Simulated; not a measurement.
Input (wB97X-V/def2-TZVPD):

Input:
```yaml
crystal:
  periodic: [false, false, false]
  atoms:
    - {symbol: C, position_ang: [1.19436928, -1.23983869, -0.97687783]}
    - {symbol: C, position_ang: [0.58112338, -0.55800534, 0.24969902]}
    - {symbol: C, position_ang: [1.55742289, 0.49355212, 0.81896708]}
    - {symbol: C, position_ang: [-0.77412000, 0.04194168, -0.00392411]}
    - {symbol: C, position_ang: [-1.02123302, 0.86804050, -1.22081127]}
    - {symbol: C, position_ang: [-1.68395622, 0.23910443, 1.16070965]}
    - {symbol: H, position_ang: [0.50762633, -1.97018125, -1.40839570]}
    - {symbol: H, position_ang: [1.44782799, -0.51488814, -1.75304410]}
    - {symbol: H, position_ang: [2.11489701, -1.75906943, -0.70303334]}
    - {symbol: H, position_ang: [0.45273997, -1.32445898, 1.02296041]}
    - {symbol: H, position_ang: [1.16263693, 0.95126654, 1.72737877]}
    - {symbol: H, position_ang: [1.73612518, 1.28745749, 0.09009843]}
    - {symbol: H, position_ang: [2.52059447, 0.03819742, 1.06128102]}
    - {symbol: H, position_ang: [-0.56456956, 0.44442501, -2.11636509]}
    - {symbol: H, position_ang: [-2.09149749, 0.98108493, -1.40894526]}
    - {symbol: H, position_ang: [-0.61661704, 1.88815525, -1.11352669]}
    - {symbol: H, position_ang: [-2.73251754, 0.26636642, 0.85163169]}
    - {symbol: H, position_ang: [-1.49254926, 1.19409493, 1.67774703]}
    - {symbol: H, position_ang: [-1.56633489, -0.55121822, 1.90563779]}
basis:
  gaussian:
    orbitals: def2-TZVPD
hamiltonian:
  xc: {name: wB97X-V}
magnetization: {spin_polarized: true, initial_magnetization: 1}
output: {forces: true}
```

End of the output:

```
integrals: 0.45 GiB planned
1707 factors; their error is unknown
integrals: 0.50 GiB planned
722 factors; integrals over basis functions are off by at most 1.2e-6 eV
0.62 GiB of the device are held for the grids
2.67 GiB of device memory are held for the factors and their scratch space
mean field: 4.28 GiB planned
mean field evaluation 1: about -6426.7638 eV, gradient 3.8e1 eV
mean field evaluation 2: about -6430.4191 eV, gradient 2.7e1 eV
mean field evaluation 4: about -6433.7832 eV, gradient 1.3e0 eV
mean field evaluation 8: about -6433.7461 eV, gradient 5.4e-1 eV
mean field evaluation 16: about -6433.7471 eV, gradient 1.2e-4 eV
mean field -6433.74709492 eV, -236.4358447877 hartree, gradient 3.5e-5 eV, S^2 0.754138; 0 other end points of the search recorded, 0 dependent functions left out
the calculation of the forces begins
reference -6433.74709248 eV, -236.4358446984 hartree; 25, 24 occupied and 314, 315 virtual orbitals, 1707 factors
Total energy: -6433.74709248 eV, -236.4358446984 hartree
Atom 0 at     1.194369    -1.239839    -0.976878 Å, force    -0.042010     0.055270     0.060874 eV/Å
Atom 1 at     0.581123    -0.558005     0.249699 Å, force     0.098335     0.030318     0.002661 eV/Å
Atom 2 at     1.557423     0.493552     0.818967 Å, force    -0.077791    -0.088295    -0.061311 eV/Å
Atom 3 at    -0.774120     0.041942    -0.003924 Å, force     0.023195    -0.047646    -0.023454 eV/Å
Atom 4 at    -1.021233     0.868040    -1.220811 Å, force     0.011995     0.057057    -0.024585 eV/Å
Atom 5 at    -1.683956     0.239104     1.160710 Å, force    -0.019050     0.043402     0.053474 eV/Å
Atom 6 at     0.507626    -1.970181    -1.408396 Å, force    -0.064470    -0.062152    -0.033749 eV/Å
Atom 7 at     1.447828    -0.514888    -1.753044 Å, force     0.025638     0.077002    -0.064622 eV/Å
Atom 8 at     2.114897    -1.759069    -0.703033 Å, force     0.076815    -0.039455     0.031768 eV/Å
Atom 9 at     0.452740    -1.324459     1.022960 Å, force    -0.016862    -0.067822     0.064885 eV/Å
Atom 10 at     1.162637     0.951267     1.727379 Å, force    -0.045079     0.039932     0.086652 eV/Å
Atom 11 at     1.736125     1.287457     0.090098 Å, force     0.013064     0.073644    -0.077717 eV/Å
Atom 12 at     2.520594     0.038197     1.061281 Å, force     0.072318    -0.042160     0.014057 eV/Å
Atom 13 at    -0.564570     0.444425    -2.116365 Å, force     0.035603    -0.050935    -0.076682 eV/Å
Atom 14 at    -2.091497     0.981085    -1.408945 Å, force    -0.084535    -0.000639    -0.008366 eV/Å
Atom 15 at    -0.616617     1.888155    -1.113527 Å, force     0.027934     0.047743     0.025825 eV/Å
Atom 16 at    -2.732518     0.266366     0.851632 Å, force    -0.071947    -0.005034    -0.032620 eV/Å
Atom 17 at    -1.492549     1.194095     1.677747 Å, force     0.026184     0.049975     0.010345 eV/Å
Atom 18 at    -1.566335    -0.551218     1.905638 Å, force     0.010663    -0.070203     0.052566 eV/Å
Dipole moment:     0.019312     0.032239     0.026726 e Å
```
